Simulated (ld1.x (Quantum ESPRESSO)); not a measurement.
Pseudopotential generation for Lr: PAW, PBE, scalar-relativistic.

```json
{
  "Element": "Lr",
  "Generator": "ld1.x (Quantum ESPRESSO) 7.5",
  "Type": "PAW",
  "Functional": "PBE",
  "Relativity": "scalar-relativistic",
  "Frozen core": "[Xe] 4f14 5d10 6s2",
  "Valence charge": "23",
  "Reference configuration": "5f13.5 6p6 6d0.5 7s2 7p1",
  "Partial waves": "7s (bound): rcut 2.40, rcutus 2.75 bohr; 7s channel at 0.6 Ry: rcut 2.40, rcutus 2.75 bohr; 6p (bound): rcut 1.95, rcutus 2.25 bohr; 7p (bound): rcut 1.95, rcutus 2.25 bohr; 6d (bound): rcut 2.90, rcutus 3.25 bohr; 6d channel at 2.65 Ry: rcut 2.90, rcutus 3.25 bohr; 5f (bound): rcut 1.10, rcutus 1.40 bohr; 5f channel at -0.7 Ry: rcut 1.10, rcutus 1.40 bohr",
  "Local potential": "all-electron potential smoothed inside 2.20 bohr (lloc = -1)",
  "Core correction": "Bessel-smoothed model core inside 0.85 bohr",
  "Augmentation charge": "BG, radius 1.10 bohr"
}
```

All-electron outer shells of the reference configuration (PBE, scalar-relativistic, ld1.x):

```csv
shell,level (eV),outermost node (bohr),outermost maximum (bohr)
5d,-163.76,0.36,0.64
6s,-75.94,0.62,1.07
6p,-34.01,0.72,1.30
5f,-16.97,0.35,0.76
7s,-6.93,1.39,2.76
6d,-3.57,0.85,1.97
7p,-1.98,1.82,4.12
```

Question: Does the potential have ghost states?

Answer: Ghost state, extra bound levels that the all-electron valence spectrum of the same l lacks: s at -33.5 eV (p not tested). A true bound ghost makes a file unfit for plane-wave use.

Question: Is the overlap operator S = 1 + Σ q|β⟩⟨β| positive definite (Bessel basis up to 400 Ry)?

Answer: No: its lowest eigenvalue is -0.249, in the p channel, so the generalised eigenproblem breaks down once the basis is large enough.

Question: Tests: 5f14 6p6 6d0 7s2 7p1; 5f14 6p6 6d0 7s2 7p0; 5f14 6p6 6d0 7s1 7p0; 5f14 6p6 6d0 7s0 7p0; 5f14 6p5 6d0 7s2 7p1; 5f14 6p6 6d0 7s1 7p1; 5f14 6p6 6d1 7s1 7p0. Which has the largest error in its energy relative to the reference configuration, and how large is it?

Answer: 5f14 6p6 6d1 7s1 7p0, with -104 meV (all-electron minus pseudo) on +1.17 eV.

Its overlap operator is not positive definite in a basis up to 400 Ry (lowest eigenvalue p -0.25), so the file is unfit for use: the generalised eigenproblem breaks down once the basis is large enough, and its test numbers describe a broken file.

The run behind this needed 5.6 s of wall time on one thread (processor not recorded).
